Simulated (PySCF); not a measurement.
How exact exchange moves a shielding

Molecule: `InChI=1S/C3H7BrGe/c4-2-1-3(2)5/h2-3H,1H2,5H3/t2-,3-/m1/s1`.

Numbering as in the mapped SMILES `[GeH3:1][C@@H:2]1[CH2:3][C@H:4]1[Br:5]`. Each H is labelled by its parent atom. Ha(C3) is cis to Ge1 on the ring; Hb(C3) is trans to Ge1 on the ring.

GIAO shieldings (ppm, equivalent atoms averaged) in PySCF on the PBE0-D3(BJ)/def2-SVP geometry, basis pcSseg-1, gas phase, non-relativistic:

```csv
functional,exact exchange (%),σ(Ge1),σ(C4),σ(C3),σ(C2)
BLYP,0,1449.8,139.3,157.4,163.6
BP86,0,1465.0,144.0,162.0,168.9
PBE,0,1470.7,144.9,162.5,169.6
B3LYP,20,1494.6,145.7,162.6,170.1
PBE0,25,1525.1,152.3,168.3,176.9
mPW1PW91,25,1517.4,151.2,167.4,175.9
HF,100,1664.0,168.1,179.5,191.2
```

Task: Fit each shielding as a line in the percentage of exact exchange.

Result: σ(Ge1) = 1463.1 + 2.03 x (rms 8.1 ppm); σ(C4) = 143.2 + 0.26 x (rms 2.3 ppm); σ(C3) = 161.1 + 0.19 x (rms 2.1 ppm); σ(C2) = 167.9 + 0.24 x (rms 2.5 ppm). The functionals also differ in their semilocal parts, which the line can't hold; Hartree–Fock has no correlation at all.

Task: What does the line predict for BHandHLYP (50 %), and what does the run give?

Result: σ(Ge1): 1564.6 predicted, 1560.6 computed; σ(C4): 156.2 predicted, 154.4 computed; σ(C3): 170.6 predicted, 169.2 computed; σ(C2): 179.9 predicted, 178.4 computed ppm.

Time and hardware: 8 timed runs behind this (inputs of 12 atoms) took 11 to 26 s of wall time each (median 18 s), on one thread of Arm Neoverse V1. Among them: HF/pcSseg-1 NMR shielding, 11 s; B3LYP/pcSseg-1 NMR shielding, 18 s; BLYP/pcSseg-1 NMR shielding, 26 s; BP86/pcSseg-1 NMR shielding, 26 s. The times give a sense of scale, and aren't a controlled comparison. The hosts were shared, so the times are rough.
